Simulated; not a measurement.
Reactions of `[CH3][SnH2][CH]=CF`.

Computed with an electronic-structure code on PBE0-D4/def2-TZVP structures; ΔE is electronic, products minus reactants. CCSD(T)/CBS is the MP2 limit (def2-TZVPP, def2-QZVPP) plus CCSD(T) − MP2 in def2-TZVPP, frozen cores. This one scheme is used for every species, atoms too. Double bonds are as drawn, so ΔE can hold a change between cis and trans. DFT in def2-TZVPP. B3LYP here is the variant with VWN-RPA as its local correlation; programs differ in this. Open shells (•) are unrestricted, without spin–orbit coupling. Spin–orbit coupling would lower the free atoms: a little for C, F; strongly for Sn. def2 core potentials past Kr. Bonds to Ge, Sn are less sure, by a few kJ/mol each and by 10 to 20 or more in all where they break to atoms, as the def2 sets lack core-valence functions. Scalar relativity is left out up to krypton. One conformer a species, not always the lowest.

```tsv
reaction	CCSD(T)/CBS(def2) (eV)
`[CH3][SnH2]/[CH]=C\F` → `C=[CH][SnH]([CH3])[F]`	?
`[CH3][SnH2]/[CH]=C\F` + `[F][GeH3]` → `F/C=[CH]\[GeH2][F]` + `[CH3][SnH3]`	-0.03
`[CH3][SnH2]/[CH]=C\F` + HCl → `[CH3][SnH2][Cl]` + `C=CF`	?
`[CH3][SnH2]/[CH]=C\F` → `C=C[CH2][SnH2][F]`	-1.13
`[CH3][SnH2]/[CH]=C\F` + H–F → `[CH3][SnH2][F]` + `C=CF`	-0.67
`[CH3][SnH2]/[CH]=C\F` + CH₃SH → `C[S][SnH2][CH3]` + `C=CF`	-0.69
`[CH3][SnH2]/[CH]=C\F` → 3 C• + F• + 7 H• + Sn•	44.35
`[CH3][SnH2]/[CH]=C\F` + `C[SiH3]` → `[CH3][SnH2][CH2][SiH3]` + `C=CF`	0.02
`[CH3][SnH2]/[CH]=C\F` + ethylene → `C=[CH][SnH2][CH3]` + `C=CF`	?
`[CH3][SnH2]/[CH]=C\F` + H₂ → `C=[CH][SnH2][CH3]` + H–F	-0.88
```

(1) Fill in the missing values. (Best estimate.)

Largest T1 diagnostic: 0.013, for `[CH3][SnH2][F]`.

## Answers

(1) The calculation gave: `[CH3][SnH2]/[CH]=C\F` → `C=[CH][SnH]([CH3])[F]`: -1.40 eV; `[CH3][SnH2]/[CH]=C\F` + HCl → `[CH3][SnH2][Cl]` + `C=CF`: -1.08 eV; `[CH3][SnH2]/[CH]=C\F` + ethylene → `C=[CH][SnH2][CH3]` + `C=CF`: +0.12 eV.

Wall times of runs on species here (2 to 12 atoms): CCSD(T)/def2-QZVPP single point (5 runs), 0.15 to 14 s each on 2 to 4 threads, plus one NVIDIA H100 GPU for one of the runs; PBE0-D4/def2-TZVP vibrational analysis (15 runs), 0.15 s to 3.5 min each on 2 to 4 threads. They ran on various AMD EPYC, Arm Neoverse and Intel Xeon processors (where recorded). Some hosts and some GPUs were shared, so the times are rough. The program was a development build.
